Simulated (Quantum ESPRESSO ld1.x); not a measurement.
Problem. At4+, 81 electrons, occupied as [Hg] 6p1. Method: Dirac Kohn-Sham, revPBE, spin-unpolarised, spherical densities, point nucleus; open shells fill j = l - 1/2 first; computed with ld1.x of Quantum ESPRESSO 7.5. Some entries of the table are withheld. Estimate them.

| orbital | occ. | eigenvalue (hartree) | <r> (bohr) |
|---|---|---|---|
| 1s1/2 | 2 | -3520.69 | 0.01528 |
| 2s1/2 | 2 | -638.900 | 0.06355 |
| 2p1/2 | 2 | -614.305 | 0.05196 |
| 2p3/2 | 4 | -518.733 | 0.06126 |
| 3s1/2 | 2 | -157.020 | 0.1652 |
| 3p1/2 | 2 | (1) | 0.1559 |
| 3p3/2 | 4 | (2) | 0.1728 |
| 3d3/2 | 4 | (3) | 0.1498 |
| 3d5/2 | 6 | (4) | 0.1548 |
| 4s1/2 | 2 | -38.1558 | 0.3630 |
| 4p1/2 | 2 | -33.2893 | 0.3632 |
| 4p3/2 | 4 | -27.9086 | 0.3982 |
| 4d3/2 | 4 | -20.0422 | 0.4000 |
| 4d5/2 | 6 | -19.0390 | 0.4109 |
| 4f5/2 | 6 | -8.78951 | 0.4148 |
| 4f7/2 | 8 | -8.55077 | 0.4207 |
| 5s1/2 | 2 | -8.35699 | 0.7890 |
| 5p1/2 | 2 | -6.62030 | (5) |
| 5p3/2 | 4 | -5.52351 | (6) |
| 5d3/2 | 4 | (7) | 1.090 |
| 5d5/2 | 6 | (8) | 1.124 |
| 6s1/2 | 2 | -2.10611 | 1.813 |
| 6p1/2 | 1 | -1.65401 | (9) |
| 6p3/2 | 0 | -1.48338 | (10) |

Solution. 
(1) 3p1/2 eigenvalue (hartree): -145.917
(2) 3p3/2 eigenvalue (hartree): -124.370
(3) 3d3/2 eigenvalue (hartree): -106.368
(4) 3d5/2 eigenvalue (hartree): -101.839
(5) 5p1/2 <r> (bohr): 0.8343
(6) 5p3/2 <r> (bohr): 0.9191
(7) 5d3/2 eigenvalue (hartree): -3.05087
(8) 5d5/2 eigenvalue (hartree): -2.90443
(9) 6p1/2 <r> (bohr): 2.041
(10) 6p3/2 <r> (bohr): 2.237

Time and hardware: the calculation behind this took 1.6 s on one thread (processor not recorded).
